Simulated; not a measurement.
`CO[B]([AlH2])[SiH3]` + `CCN` → `CC[NH][AlH2]` + `COB[SiH3]`  (cleavage of the Al–B bond)

Calculated with an electronic-structure code (gas phase, PBE0-D4/def2-TZVP geometries, no zero-point term in ΔE). CBS: MP2 limit from def2 TZ/QZ plus the TZ coupled-cluster correction, frozen cores. Functionals use def2-TZVPP. B3LYP here is the variant with VWN-RPA as its local correlation; programs differ in this. Each species was taken in one conformer, which may not be the lowest.

`CO[B]([AlH2])[SiH3]`:

Z-matrix (Å, degrees):
```
C
O 1 1.411
H 1 1.097 2 111.0
H 1 1.092 2 109.1 3 -120.6
H 1 1.091 2 109.0 3 120.5
B 2 1.345 1 124.3 3 1.9
Si 6 2.043 2 115.2 1 178.4
Al 6 2.157 2 127.9 1 -1.5
H 7 1.494 6 108.7 2 -99.0
H 7 1.494 6 110.1 2 145.1
H 7 1.490 6 115.0 2 22.6
H 8 1.596 6 121.2 2 -85.6
H 8 1.595 6 121.4 2 102.2
```

`CCN`:

Z-matrix (Å, degrees):
```
C
C 1 1.521
H 1 1.094 2 110.9
H 1 1.094 2 111.5 3 120.1
H 1 1.094 2 110.9 3 -119.7
N 2 1.454 1 115.8 3 59.8
H 2 1.095 1 109.6 3 -178.0
H 2 1.095 1 109.6 3 -62.3
H 6 1.013 2 110.3 1 -58.7
H 6 1.013 2 110.3 1 58.7
```

`CC[NH][AlH2]`:

Cartesian coordinates in Å:
```
C -1.386 0.512 -0.883
C 0.037 0.717 -0.393
N 0.708 -0.522 -0.052
Al 1.320 -1.045 1.522
H -1.855 1.466 -1.137
H -1.991 0.021 -0.118
H -1.403 -0.117 -1.778
H 0.606 1.267 -1.155
H 0.027 1.356 0.496
H 0.787 -1.135 -0.851
H 2.002 -2.472 1.607
H 1.148 -0.048 2.741
```

`COB[SiH3]`:

Z-matrix (Å, degrees):
```
C
O 1 1.416
H 1 1.091 2 108.7
H 1 1.091 2 108.7 3 -118.3
H 1 1.093 2 111.1 3 120.9
B 2 1.341 1 122.5 3 -121.0
Si 6 2.025 2 119.1 1 -179.9
H 6 1.208 2 118.8 1 0.0
H 7 1.492 6 110.0 2 -122.4
H 7 1.492 6 109.9 2 120.3
H 7 1.489 6 113.5 2 -1.0
```

Q: Is it downhill or uphill in electronic energy at CCSD(T)/CBS, and by how much? (Estimate.)

A: the program gave: Downhill: ΔE = -33.7 kcal/mol.

Q: What do these levels give: PBE-D4, ωB97X-V, ωB97M-V, B2PLYP, PBE, PBE0, B3LYP, CCSD/def2-TZVPP, CCSD(T)/def2-TZVPP, SCS-MP2/def2-QZVPP, HF/CBS(def2), MP2/CBS(def2)? (Estimate.)

A: the program gave: PBE-D4 -29.5, ωB97X-V -33.3, ωB97M-V -34.0, B2PLYP -35.1, PBE -29.7, PBE0 -30.7, B3LYP -34.0, CCSD/def2-TZVPP -34.3, CCSD(T)/def2-TZVPP -33.9, SCS-MP2/def2-QZVPP -36.2, HF/CBS(def2) -36.5, MP2/CBS(def2) -36.0 kcal/mol.

Largest T1 diagnostic among the species: 0.015.

From PBE to PBE0 (25 % exact exchange), in def2-TZVPP and without D4, ΔE moves by −1.0 kcal/mol.

Wall-clock times of runs on species here (10 to 13 atoms): PBE-D4/def2-TZVPP single point (4 runs), 1.2 to 3.9 s each on 2 to 4 threads; B97M-V/def2-TZVPP single point (3 runs), 3.3 to 15 s each on 2 threads; wB97X-V/def2-TZVPP single point (4 runs), 3.1 to 14 s each on 2 to 4 threads; MP2/def2-QZVPP single point (4 runs), 8.5 to 47 s each on 2 to 4 threads; PBE0-D4/def2-TZVP relaxation (4 runs), 7.5 to 41 s each on 2 to 4 threads; CCSD(T)/def2-TZVPP single point (4 runs), 19 s to 10 min each on 2 to 4 threads. They ran on various Arm Neoverse and Intel Xeon processors (where recorded). Some hosts were shared with other jobs. The program was a development build.
